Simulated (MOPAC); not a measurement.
MOPAC input (AM1):

```
AM1 1SCF CHARGE=-1 GEO-OK AUX(PRECISION=9) THREADS=1
F3

F    -0.00000000 1   -0.00000000 1   -1.72817000 1
F     0.00000000 1    0.00000000 1    0.00000000 1
F     0.00000000 1    0.00000000 1    1.72817000 1
```

From the output:

```
                                                       MOPAC v23.2.5 Linux

          FINAL HEAT OF FORMATION =        -49.70863 KCAL/MOL =    -207.98092 KJ/MOL

          COSMO AREA              =         73.87 SQUARE ANGSTROMS
          COSMO VOLUME            =         51.55 CUBIC ANGSTROMS

          IONIZATION POTENTIAL    =          4.139615 EV
          HOMO LUMO ENERGIES (EV) =         -4.140  5.923
          NO. OF FILLED LEVELS    =         11
          MOLECULAR WEIGHT        =         56.9952         POINT GROUP:  D*h

          MOLECULAR DIMENSIONS (Angstroms)

            Atom       Atom       Distance
            F     3    F     1     3.45634
            F     3    F     1     0.00000
            F     1    F     2     0.00000

          SCF CALCULATIONS        =          1

   ATOM   CHEMICAL          X               Y               Z
  NUMBER   SYMBOL      (ANGSTROMS)     (ANGSTROMS)     (ANGSTROMS)

     1       F         -0.00000000  *  -0.00000000  *  -1.72817000  *
     2       F          0.00000000  *   0.00000000  *   0.00000000  *
     3       F          0.00000000  *   0.00000000  *   1.72817000  *

                             CARTESIAN COORDINATES

   1    F       -0.000000000    -0.000000000    -1.728170000
   2    F        0.000000000     0.000000000     0.000000000
   3    F        0.000000000     0.000000000     1.728170000

           Empirical Formula: F3  =     3 atoms

      MOLECULAR POINT GROUP   :   D*h

                  EIGENVALUES
 -38.58874 -36.10828 -35.79001  -9.96713  -8.78169  -8.78169  -6.17337  -6.17337
  -5.90552  -5.90552  -4.13962   5.92311

              NET ATOMIC CHARGES AND DIPOLE CONTRIBUTIONS

  ATOM NO.   TYPE          CHARGE      No. of ELECS.   s-Pop       p-Pop
    1          F          -0.515084        7.5151     1.99708     5.51800
    2          F           0.030169        6.9698     2.00000     4.96983
    3          F          -0.515084        7.5151     1.99708     5.51800
 DIPOLE           X         Y         Z       TOTAL
 POINT-CHG.     0.000     0.000     0.000     0.000
 HYBRID        -0.000    -0.000    -0.000     0.000
 SUM           -0.000    -0.000     0.000     0.000

          ATOMIC ORBITAL ELECTRON POPULATIONS

     Atom    s        px        py        pz
    1  F   1.99708   2.00000   2.00000   1.51800
    2  F   2.00000   2.00000   2.00000   0.96983
    3  F   1.99708   2.00000   2.00000   1.51800

 **********************
 *                    *
 * JOB ENDED NORMALLY *
 *                    *
 **********************

 == MOPAC DONE ==
```

The dipole moment of an ion depends on the origin.

The geometry given is a B3LYP-D3(BJ)/def2-TZVP minimum.
